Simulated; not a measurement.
Program: an electronic-structure code.

Input:

```yaml
crystal:
  lattice:
    - [10.86, 0.0, 0.0]
    - [0.0, 10.86, 0.0]
    - [0.0, 0.0, 10.86]
  atoms:
    - { symbol: Si, position: [0.49915041, 0.0007572, 0.00076051] }
    - { symbol: Si, position: [0.62451724, 0.12301896, 0.12561529] }
    - { symbol: Si, position: [0.74773072, 0.24843705, 0.00161792] }
    - { symbol: Si, position: [0.87759447, 0.3682326, 0.12291479] }
    - { symbol: Si, position: [0.7506287, -0.00164885, 0.24985262] }
    - { symbol: Si, position: [0.87486953, 0.12299489, 0.37598165] }
    - { symbol: Si, position: [-0.00083893, -0.00013547, 0.00133889] }
    - { symbol: Si, position: [0.12376414, 0.12538761, 0.12547173] }
    - { symbol: Si, position: [0.2466638, 0.2532781, 0.00228382] }
    - { symbol: Si, position: [0.37455887, 0.37614188, 0.12543179] }
    - { symbol: Si, position: [0.50007862, 0.5007678, 0.00126053] }
    - { symbol: Si, position: [0.62760637, 0.62391687, 0.12441354] }
    - { symbol: Si, position: [0.75353018, 0.74638869, -0.00152836] }
    - { symbol: Si, position: [0.87602094, 0.87228809, 0.12441706] }
    - { symbol: Si, position: [0.25166274, 0.00028989, 0.25074029] }
    - { symbol: Si, position: [0.37444596, 0.12547173, 0.37646073] }
    - { symbol: Si, position: [0.49962672, 0.24825, 0.25073158] }
    - { symbol: Si, position: [0.62544643, 0.37562931, 0.37499948] }
    - { symbol: Si, position: [0.75349462, 0.49798221, 0.24697128] }
    - { symbol: Si, position: [0.87604408, 0.6239013, 0.37282449] }
    - { symbol: Si, position: [0.49978611, 0.0001603, 0.50069102] }
    - { symbol: Si, position: [0.62399181, 0.12550817, 0.62603147] }
    - { symbol: Si, position: [0.74971133, 0.24825818, 0.50079107] }
    - { symbol: Si, position: [0.87501583, 0.37615464, 0.6258703] }
    - { symbol: Si, position: [0.74972177, 0.00032835, 0.74881005] }
    - { symbol: Si, position: [0.87503436, 0.12541474, 0.87670973] }
    - { symbol: Al, position: [0.01689444, 0.48302173, -0.01640612] }
    - { symbol: Si, position: [0.13179894, 0.62221708, 0.12275851] }
    - { symbol: Si, position: [0.25157986, 0.75227891, 0.00150977] }
    - { symbol: Si, position: [0.37690481, 0.87542623, 0.12569036] }
    - { symbol: Si, position: [-0.00109342, 0.24843505, 0.25282308] }
    - { symbol: Si, position: [0.12550759, 0.37449774, 0.37525755] }
    - { symbol: Si, position: [0.25156035, 0.50098247, 0.25279342] }
    - { symbol: Si, position: [0.37691137, 0.625138, 0.37591598] }
    - { symbol: Si, position: [0.50161474, 0.7493467, 0.24988638] }
    - { symbol: Si, position: [0.62544045, 0.87453137, 0.37506589] }
    - { symbol: Si, position: [-0.00024432, 0.00074908, 0.50134635] }
    - { symbol: Si, position: [0.1241364, 0.12860795, 0.62912982] }
    - { symbol: Si, position: [0.24886258, 0.25114967, 0.50204836] }
    - { symbol: Si, position: [0.37149212, 0.37583502, 0.62903907] }
    - { symbol: Si, position: [0.49918513, 0.50028504, 0.5012849] }
    - { symbol: Si, position: [0.62452697, 0.62519906, 0.62354348] }
    - { symbol: Si, position: [0.75064295, 0.74937834, 0.49889596] }
    - { symbol: Si, position: [0.87485048, 0.8754425, 0.623627] }
    - { symbol: Si, position: [0.24887122, 0.00152454, 0.75161499] }
    - { symbol: Si, position: [0.37137354, 0.1285838, 0.87638164] }
    - { symbol: Si, position: [0.49847989, 0.25116886, 0.75171462] }
    - { symbol: Si, position: [0.62530056, 0.37451901, 0.87502069] }
    - { symbol: Si, position: [0.74768885, 0.50103078, 0.74889614] }
    - { symbol: Si, position: [0.87769233, 0.62221251, 0.8687007] }
    - { symbol: Si, position: [0.00197007, 0.74638618, 0.24689112] }
    - { symbol: Si, position: [0.12436335, 0.87439186, 0.37492832] }
    - { symbol: Si, position: [-0.0008177, 0.50075672, 0.5003539] }
    - { symbol: Si, position: [0.12380126, 0.62497388, 0.6258668] }
    - { symbol: Si, position: [0.25168054, 0.75020562, 0.50080685] }
    - { symbol: Si, position: [0.37448493, 0.87592929, 0.62595428] }
    - { symbol: Si, position: [-0.00184772, 0.25330637, 0.75380103] }
    - { symbol: Si, position: [0.24686946, 0.50183549, 0.75360416] }
    - { symbol: Si, position: [0.37459471, 0.62494582, 0.87663286] }
    - { symbol: Si, position: [0.49970209, 0.75026103, 0.74877095] }
    - { symbol: Si, position: [0.62552471, 0.87443814, 0.87611245] }
    - { symbol: Si, position: [-0.00100535, 0.75227811, 0.74898605] }
    - { symbol: Si, position: [0.12553927, 0.87480024, 0.8750021] }
magnetization:
  spin_polarized: true
total_charge: 2
basis:
  ecutwfc: 420.0
kpoints:
  mp_grid: { grid: [1, 1, 1] }
hamiltonian:
  xc: lda
  pseudopotentials: { kind: paw, paw: { folder: soft_1 } }
scf:
  occupations: { method: gaussian, width: 0.02 }
  lower_state_search: "off"
  max_iter: 86
neb:
  images: 3
  f_tol: 0.2
  max_iterations: 8
  order_check: false
  final_atoms:
    - { symbol: Si, position: [0.4994637, 0.0005363, -0.00100883] }
    - { symbol: Si, position: [0.62583393, 0.1239067, 0.12641295] }
    - { symbol: Si, position: [0.75077414, 0.24896235, -0.0015271] }
    - { symbol: Si, position: [0.88088286, 0.37228398, 0.11911714] }
    - { symbol: Si, position: [0.75138723, -0.00229134, 0.24861277] }
    - { symbol: Si, position: [0.87358705, 0.1239067, 0.37416607] }
    - { symbol: Si, position: [4.64e-05, -0.00020368, -4.64e-05] }
    - { symbol: Si, position: [0.1267301, 0.12267465, 0.12569999] }
    - { symbol: Si, position: [0.24469289, 0.25530711, 0.00482883] }
    - { symbol: Si, position: [0.37732535, 0.3732699, 0.12569999] }
    - { symbol: Si, position: [0.50020368, 0.4999536, -4.64e-05] }
    - { symbol: Si, position: [0.62783752, 0.62289673, 0.12289673] }
    - { symbol: Si, position: [0.75500293, 0.74499707, -0.00236297] }
    - { symbol: Si, position: [0.87710327, 0.87216248, 0.12289673] }
    - { symbol: Si, position: [0.25110409, -0.00068937, 0.25128942] }
    - { symbol: Si, position: [0.37463718, 0.12536282, 0.37662836] }
    - { symbol: Si, position: [0.50068937, 0.24889591, 0.25128942] }
    - { symbol: Si, position: [0.62615392, 0.37416077, 0.37384608] }
    - { symbol: Si, position: [0.75500293, 0.49763703, 0.24499707] }
    - { symbol: Si, position: [0.87710327, 0.62289673, 0.37216248] }
    - { symbol: Si, position: [0.50006176, -6.176e-05, 0.49993824] }
    - { symbol: Si, position: [0.62337164, 0.12536282, 0.62536282] }
    - { symbol: Si, position: [0.74871058, 0.24889591, 0.49931063] }
    - { symbol: Si, position: [0.87430001, 0.3732699, 0.62267465] }
    - { symbol: Si, position: [0.74871058, -0.00068937, 0.74889591] }
    - { symbol: Si, position: [0.87430001, 0.12267465, 0.8732699] }
    - { symbol: Al, position: [0.09633545, 0.40366455, -0.09633545] }
    - { symbol: Si, position: [0.12771602, 0.61911714, 0.11911714] }
    - { symbol: Si, position: [0.25103765, 0.74922586, -0.0015271] }
    - { symbol: Si, position: [0.3760933, 0.87416607, 0.12641295] }
    - { symbol: Si, position: [0.0015271, 0.24896235, 0.24922586] }
    - { symbol: Si, position: [0.12631423, 0.37368577, 0.37441429] }
    - { symbol: Si, position: [0.25103765, 0.4984729, 0.24922586] }
    - { symbol: Si, position: [0.3760933, 0.62641295, 0.37416607] }
    - { symbol: Si, position: [0.50229134, 0.74861277, 0.24861277] }
    - { symbol: Si, position: [0.62571248, 0.87428752, 0.37428752] }
    - { symbol: Si, position: [0.00100883, 0.0005363, 0.5005363] }
    - { symbol: Si, position: [0.12298957, 0.12947453, 0.62947453] }
    - { symbol: Si, position: [0.24916027, 0.25083973, 0.50265339] }
    - { symbol: Si, position: [0.37052547, 0.37701043, 0.62947453] }
    - { symbol: Si, position: [0.4994637, 0.49899117, 0.5005363] }
    - { symbol: Si, position: [0.62583393, 0.62641295, 0.6239067] }
    - { symbol: Si, position: [0.75138723, 0.74861277, 0.49770866] }
    - { symbol: Si, position: [0.87358705, 0.87416607, 0.6239067] }
    - { symbol: Si, position: [0.24916027, 0.00265339, 0.75083973] }
    - { symbol: Si, position: [0.37052547, 0.12947453, 0.87701043] }
    - { symbol: Si, position: [0.49734661, 0.25083973, 0.75083973] }
    - { symbol: Si, position: [0.62558571, 0.37368577, 0.87368577] }
    - { symbol: Si, position: [0.75077414, 0.4984729, 0.74896235] }
    - { symbol: Si, position: [0.88088286, 0.61911714, 0.87228398] }
    - { symbol: Si, position: [0.00236297, 0.74499707, 0.24499707] }
    - { symbol: Si, position: [0.12583923, 0.87384608, 0.37384608] }
    - { symbol: Si, position: [4.64e-05, 0.4999536, 0.49979632] }
    - { symbol: Si, position: [0.1267301, 0.62569999, 0.62267465] }
    - { symbol: Si, position: [0.25110409, 0.75128942, 0.49931063] }
    - { symbol: Si, position: [0.37463718, 0.87662836, 0.62536282] }
    - { symbol: Si, position: [-0.00482883, 0.25530711, 0.75530711] }
    - { symbol: Si, position: [0.24469289, 0.50482883, 0.75530711] }
    - { symbol: Si, position: [0.37732535, 0.62569999, 0.8732699] }
    - { symbol: Si, position: [0.50068937, 0.75128942, 0.74889591] }
    - { symbol: Si, position: [0.62615392, 0.87384608, 0.87416077] }
    - { symbol: Si, position: [0.0015271, 0.74922586, 0.74896235] }
    - { symbol: Si, position: [0.12631423, 0.87441429, 0.87368577] }
  spring: -5.0
```

Launched with:

```bash
$ dft run input.yaml --threads 4 --pin off --max-ram 10240MiB --backend cpu --events-out ev --progress --plain --runs-dir out
```

**Question.** Does this input run?

**Answer.** The input was rejected before any iteration.

```
Error: invalid value for `neb.spring`: must be finite and > 0; got -5 eV/Å²
```

The LDA path search behind this (63 atoms in its input) lasted 0.02 s of wall time on 4 threads of Intel Xeon 6975P-C (Granite Rapids). The host was shared, so the time is rough. The program was a development build.
